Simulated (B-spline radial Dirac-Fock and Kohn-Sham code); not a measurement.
X-ray form factors of fermium in several charge states

Model: Dirac-Fock orbitals of the configuration average with a finite nucleus. Program: a B-spline atomic structure program.

Configurations: Fm¹⁰⁺ [Rn] 5f4; Fm¹¹⁺ [Xe] 4f14 5d10 5f7 6s2 6p2; Fm¹³⁺ [Xe] 4f14 5d10 5f5 6s2 6p2; Fm¹⁷⁺ [Xe] 4f14 5d10 5f3 6s2. The first column is f₀ of Fm¹⁰⁺, the others are differences from it.

```tsv
s (Å⁻¹)	Fm¹⁰⁺	Δ Fm¹¹⁺	Δ Fm¹³⁺	Δ Fm¹⁷⁺
0	90.000	-1.000	-3.000	-7.000
0.05	89.438	-0.922	-2.870	-6.760
0.1	87.807	-0.704	-2.503	-6.079
0.15	85.264	-0.391	-1.966	-5.065
0.2	82.035	-0.045	-1.349	-3.869
0.25	78.375	+0.272	-0.745	-2.652
0.3	74.525	+0.512	-0.230	-1.552
0.35	70.687	+0.646	+0.147	-0.663
0.4	67.002	+0.670	+0.372	-0.029
0.45	63.556	+0.600	+0.458	+0.352
0.5	60.383	+0.464	+0.433	+0.517
0.6	54.826	+0.118	+0.209	+0.427
0.7	50.140	-0.160	-0.038	+0.130
0.8	46.095	-0.283	-0.177	-0.103
0.9	42.540	-0.266	-0.195	-0.193
1	39.388	-0.169	-0.138	-0.170
1.1	36.583	-0.053	-0.057	-0.098
1.2	34.074	+0.042	+0.013	-0.024
1.4	29.752	+0.121	+0.074	+0.049
1.6	26.110	+0.092	+0.056	+0.034
```

Values without a named source are computed, but for edge energies of neutral atoms, which are taken from tables.
